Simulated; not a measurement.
Coupled-cluster diagnostics for Nb(NMe)(NH2)3 (CH₉N₄Nb).

Geometry of the singlet (PBE0-D4/def2-SVP):

```xyz
15

Nb    0.208    0.539    0.215
N    -0.383   -0.993   -0.396
C    -0.860   -2.231   -0.891
H    -1.923   -2.167   -1.189
H    -0.289   -2.562   -1.778
H    -0.780   -3.031   -0.131
N    -1.315    1.458    1.117
H    -2.198    1.042    1.396
H    -1.395    2.471    1.187
N     0.870    1.596   -1.340
H     1.610    2.292   -1.270
H     0.689    1.412   -2.323
N     1.680    0.150    1.502
H     1.914    0.756    2.286
H     2.173   -0.731    1.614
```

In the def2 sets Nb takes a core potential; there is no spin–orbit coupling. Correlated methods freeze 5 core orbitals; core or outer-core shells of Nb are correlated, in sets that lack core-valence functions.

**Question.** Estimate the CCSD(T) correlation energy, the shares of MP2 and (T), T1 and the reference's ⟨S²⟩ for: charge 0, singlet, own geometry in def2-SVP; charge 1, doublet, vertical in def2-SVP; and the rough time on 2 threads of AMD EPYC 7R13 on a shared host and a share (18 GiB) of an NVIDIA H100 80GB HBM3.

**Answer.** 
```csv
state,basis,correlation (eV),MP2 share (%),(T) share (%),T1,⟨S²⟩ (pure),wall time,remarks
"charge 0, singlet, own geometry",def2-SVP,-34.091,94.7,4.1,0.020,0.00 (0.00),9.5 s,–
"charge 1, doublet, vertical",def2-SVP,-33.497,91.1,4.4,0.064,1.14 (0.75),15 s,"large T1, spin-contaminated"
```
Customary marks for T1 are 0.02 (closed shells), 0.045 (open shells) and about 0.05 (3d metals). T1 exceeds 0.02 in 1 of 2 rows and 0.045 in 1; the higher it lies, the less the single-reference result can be trusted.
